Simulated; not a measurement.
Values are calculated unless marked as measured or tabulated.
Question: Isoelectronic series with 9 electrons, each ion in its NIST ground configuration. Level of theory: scalar-relativistic Kohn-Sham, PBE, spin-polarised, spherical densities, point nucleus; open shells are filled with parallel spins first (spin-orbit coupling, left out, can overturn this in heavy ions) (a radial shooting solver on a logarithmic mesh with Libxc functionals). Total energies (hartree) and mean radii <r> (bohr):

| ion | configuration | E (hartree) | 2p down | 2p up | 2s down | 2s up |
|---|---|---|---|---|---|---|
| F | [He] 2s2 2p5 | -99.75933 | 1.127 | 1.089 | 1.010 | 0.9984 |
| Si5+ | [He] 2s2 2p5 | -279.91467 | 0.5088 | 0.5050 | 0.5494 | 0.5468 |
| K10+ | [He] 2s2 2p5 | -555.11947 | 0.3346 | 0.3332 | 0.3753 | 0.3741 |
| Cr15+ | [He] 2s2 2p5 | -926.31301 | 0.2495 | 0.2488 | 0.2843 | 0.2837 |
| Se25+ | [He] 2s2 2p5 | -1962.70235 | 0.1651 | 0.1647 | 0.1903 | 0.1900 |
| Ru35+ | [He] 2s2 2p5 | -3405.49372 | 0.1228 | 0.1226 | 0.1417 | 0.1416 |
| In40+ | [He] 2s2 2p5 | -4286.52690 | 0.1086 | 0.1085 | 0.1252 | 0.1250 |
| Xe45+ | [He] 2s2 2p5 | -5279.00134 | 0.09726 | 0.09715 | 0.1117 | 0.1117 |
| Pr50+ | [He] 2s2 2p5 | -6387.5599 | 0.08791 | 0.08783 | 0.1006 | 0.1005 |
| Gd55+ | [He] 2s2 2p5 | -7617.7029 | 0.08009 | 0.08002 | 0.09118 | 0.09112 |
| Tm60+ | [He] 2s2 2p5 | -8975.9636 | 0.07343 | 0.07337 | 0.08308 | 0.08303 |
| W65+ | [He] 2s2 2p5 | -10470.1431 | 0.06769 | 0.06763 | 0.07601 | 0.07597 |
| Au70+ | [He] 2s2 2p5 | -12109.6306 | 0.06268 | 0.06263 | 0.06976 | 0.06973 |
| Po75+ | [He] 2s2 2p5 | -13905.8499 | 0.05827 | 0.05823 | 0.06418 | 0.06415 |
| Ac80+ | [He] 2s2 2p5 | -15872.8993 | 0.05434 | 0.05431 | 0.05913 | 0.05911 |
| Pu85+ | [He] 2s2 2p5 | -18028.4958 | 0.05083 | 0.05080 | 0.05452 | 0.05450 |

Estimate the row of Cu20+ ([He] 2s2 2p5).

Answer: E (hartree) -1394.90001; 2p down 0.1988; 2p up 0.1984; 2s down 0.2283; 2s up 0.2279.

Timing: 17 timed runs behind this took 0.11 to 5.5 s of wall time each (median 0.12 s), on one thread of Intel Xeon Platinum 8259CL. The hosts were shared with other jobs.
